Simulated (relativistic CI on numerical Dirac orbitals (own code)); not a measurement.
**Forbidden transitions in Sg11+**

Computed by Dirac-Coulomb-Breit CI, separate exchange-only KLI orbitals for each configuration, model QED, unscaled Slater integrals (own radial code, finite nucleus).

CI space (outside the closed core [Xe] 4f14 5d10): 5f9 6s2 6p6, 5f11 6s2 6p4, 5f10 6s2 6p5, 5f11 6s 6p5, 5f11 6p6, 5f10 6s 6p6, 5f8 6s2 6p6 7s, 5f10 6p6 7s. Levels of other configurations are missing.

```
λ vac (Å)                       Lower                       Upper  Type   A (s⁻¹)        gf  Branching (%)
   2819.0   5f11 6s2 6p4 6K°_19/2 [1]  5f11 6s2 6p4 6K°_17/2 [18]    M1  1.37e+03  2.94e-05           99.2
   3234.2   5f11 6s2 6p4 4K°_17/2 [2]  5f11 6s2 6p4 6I°_15/2 [22]    M1  5.12e+02  1.28e-05           92.4
   3409.4   5f11 6s2 6p4 4H°_13/2 [4]  5f11 6s2 6p4 2H°_11/2 [24]    M1  1.23e+02  2.58e-06           58.6
   3497.9   5f11 6s2 6p4 4I°_15/2 [3]  5f11 6s2 6p4 4I°_13/2 [23]    M1  4.95e+02  1.27e-05           81.6
   3645.7   5f11 6s2 6p4 4H°_13/2 [4]  5f11 6s2 6p4 4I°_13/2 [23]    M1  8.90e+01  2.48e-06           14.7
   3693.7   5f11 6s2 6p4 4I°_15/2 [3]  5f11 6s2 6p4 6I°_15/2 [22]    M1  2.99e+01  9.80e-07            5.4
   3793.8   5f11 6s2 6p4 4K°_17/2 [2]  5f11 6s2 6p4 4I°_15/2 [17]    M1  2.59e+02  8.95e-06           93.0
   3827.3   5f11 6s2 6p4 4G°_11/2 [5]   5f11 6s2 6p4 4H°_9/2 [27]    M1  2.94e+02  6.47e-06           69.7
   4136.4    5f11 6s2 6p4 2F°_7/2 [6]   5f11 6s2 6p4 2D°_5/2 [28]    M1  8.79e+00  1.35e-07           72.0
   4383.9    5f11 6s2 6p4 2F°_7/2 [6]   5f11 6s2 6p4 2F°_7/2 [26]    M1  1.12e+01  2.57e-07           35.9
   4529.9    5f11 6s2 6p4 2F°_7/2 [6]   5f11 6s2 6p4 4F°_9/2 [25]    M1  2.85e+00  8.77e-08            6.8
   4683.2   5f11 6s2 6p4 4H°_13/2 [4]  5f11 6s2 6p4 4I°_15/2 [17]    M1  9.91e+00  5.21e-07            3.6
   4719.4   5f11 6s2 6p4 4H°_13/2 [4]  5f11 6s2 6p4 4G°_11/2 [15]    M1  7.02e+01  2.81e-06           90.0
   4779.6   5f11 6s2 6p4 4H°_13/2 [8]  5f11 6s2 6p4 2H°_11/2 [24]    M1  7.71e+01  3.17e-06           36.6
   5023.1    5f11 6s2 6p4 4F°_9/2 [9]   5f11 6s2 6p4 4H°_9/2 [27]    M1  1.80e+01  6.80e-07            4.3
   5176.3  5f11 6s2 6p4 4G°_11/2 [10]   5f11 6s2 6p4 4H°_9/2 [27]    M1  1.01e+02  4.05e-06           23.9
   5302.0    5f11 6s2 6p4 4F°_9/2 [9]   5f11 6s2 6p4 4F°_9/2 [25]    M1  5.29e+00  2.23e-07           12.7
   5473.0  5f11 6s2 6p4 4G°_11/2 [10]   5f11 6s2 6p4 4F°_9/2 [25]    M1  2.97e+01  1.34e-06           71.2
   5677.6  5f11 6s2 6p4 4G°_11/2 [10]  5f11 6s2 6p4 2H°_11/2 [24]    M1  5.87e+00  3.40e-07            2.8
   6142.2   5f11 6s2 6p4 4G°_11/2 [5]  5f11 6s2 6p4 4G°_11/2 [15]    M1  2.68e+00  1.82e-07            3.4
   6455.0    5f11 6s2 6p4 2F°_7/2 [6]   5f11 6s2 6p4 2D°_5/2 [20]    M1  6.47e+00  2.42e-07           76.8
   6586.5   5f11 6s2 6p4 4I°_15/2 [3]  5f11 6s2 6p4 4H°_13/2 [11]    M1  3.69e+01  3.36e-06           94.4
   6804.3   5f11 6s2 6p4 2D°_5/2 [12]   5f11 6s2 6p4 2F°_7/2 [26]    M1  1.56e+01  8.68e-07           50.3
   7004.6   5f11 6s2 6p4 4G°_11/2 [5]   5f11 6s2 6p4 4F°_9/2 [14]    M1  1.50e+00  1.10e-07           61.9
   7484.2    5f11 6s2 6p4 2F°_7/2 [6]   5f11 6s2 6p4 4D°_7/2 [16]    M1  1.53e+01  1.03e-06           94.1
   8323.7    5f11 6s2 6p4 4F°_9/2 [9]   5f11 6s2 6p4 2F°_7/2 [19]    M1  3.54e+00  2.94e-07           78.3
  10452.0   5f11 6s2 6p4 4I°_15/2 [3]   5f11 6s2 6p4 4H°_13/2 [8]    M1  1.13e+00  2.59e-07           59.8
  10970.6   5f11 6s2 6p4 4G°_11/2 [5]  5f11 6s2 6p4 4H°_13/2 [11]    M1  1.91e+00  4.82e-07            4.9
  11138.5   5f11 6s2 6p4 6K°_19/2 [1]   5f11 6s2 6p4 4K°_17/2 [2]    M1  3.61e+00  1.21e-06          100.0
  13955.8  5f11 6s2 6p4 4H°_13/2 [11]  5f11 6s2 6p4 4G°_11/2 [15]    M1  3.47e+00  1.22e-06            4.5
```

Terms are leading LS components. Brackets give the number of a level in order of energy, since labels repeat. The list gives strong lines, with weight on those to low levels, among the lowest 200 of 2907 levels, so that lines to higher ones, which can be the strongest, are missing. Levels whose partners in the same complex of configurations lie outside the list can be far off, and so can their lines. Rates are taken at the computed energies, electric ones in the length gauge.

At this charge energies of transitions that change n are usually good to better than 1 %, and those within a shell (Δn = 0) to a few per cent. Terms inside the open d or f shell come out 10 to 20 % too wide with unscaled integrals. Levels and lines within the n = 5 or 6 shells can be off by up to 10 % or somewhat more, and those that change n by about 2 %, since core polarisation is missing. The computed lowest level isn't the tabulated ground level, which NIST ASD gives as 5f9 6H°15/2.

LS names give the leading component of a level, which can be under half, so a name can repeat, a term be missing and a line seem to break the LS rules.

Run time: the calculation behind this took 2.1 s on one thread (processor not recorded).
